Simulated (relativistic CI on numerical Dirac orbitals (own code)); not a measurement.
**Crystal-field levels of Bk4+, 5f7**

Calculated by Dirac-Coulomb-Breit CI, KLI orbitals optimised for each configuration, QED by a radiative potential, valence Slater integrals scaled by 0.7, one configuration in a parametric crystal field (own radial code).

Field parameters in Wybourne normalisation; cubic f-shell fields have B⁴₄ = √(5/14) B⁴₀ and B⁶₄ = −√(7/2) B⁶₀. The field is a parameter set, without covalency.

S and J are read from ⟨S²⟩ = S(S + 1) and ⟨J²⟩ = J(J + 1) of each level; they are not fictitious spins.

Oh, B40 = 7210, B60 = 1550 cm⁻¹, the lowest 16 levels:

```
E (cm⁻¹)  Degeneracy  Irrep     S     J
     0.0           2     Γ7  3.15  3.51
    57.2           4     Γ8  3.16  3.51
     107           2     Γ6  3.17  3.51
   13235           2     Γ7  1.95  3.57
   14046           4     Γ8  1.96  3.56
   15486           2     Γ6  2.02  3.60
   18278           2     Γ7  2.25  2.76
   19035           4     Γ8  2.25  3.20
   19771           2     Γ7  2.24  3.57
   19850           2     Γ6  2.15  3.72
   19909           4     Γ8  2.15  3.82
   20475           4     Γ8  2.12  4.13
   21250           4     Γ8  2.14  4.43
   21845           4     Γ8  2.25  2.93
   21857           2     Γ6  2.09  4.93
   22430           2     Γ6  2.04  7.12
```

Principal g values of the ground doublet: 5.64, 5.64, 5.64.

D3h, B20 = 2410, B40 = -2290, B60 = 300, B66 = 470 cm⁻¹, the lowest 10 levels:

| E (cm⁻¹) | Degeneracy | S | J |
| --- | --- | --- | --- |
| 0.0 | 2 | 3.16 | 3.50 |
| 86.2 | 2 | 3.17 | 3.50 |
| 115 | 2 | 3.17 | 3.50 |
| 124 | 2 | 3.17 | 3.50 |
| 13787 | 2 | 1.97 | 3.50 |
| 14688 | 2 | 1.95 | 3.50 |
| 14718 | 2 | 1.97 | 3.50 |
| 14738 | 2 | 1.96 | 3.50 |
| 18834 | 2 | 2.26 | 2.56 |
| 19493 | 2 | 2.27 | 2.53 |

Principal g values of the ground doublet: 0.17, 0.17, 13.18.

The next free-ion level lies 14425 cm⁻¹ above the lowest; the field splits the ground level into components whose J stays near 7/2 as long as their spread is small against that gap.

Levels of this model without a field, named by their leading LS term (the scale mimics covalency, so terms lie below those of the real free ion): ⁸S°7/2 0, ⁴D°7/2 14425, ⁶P°5/2 19270, ⁶I°7/2 20263, ⁶I°9/2 21121, ⁶P°3/2 22052, ⁶I°17/2 23042, ⁶I°11/2 23896 cm⁻¹.
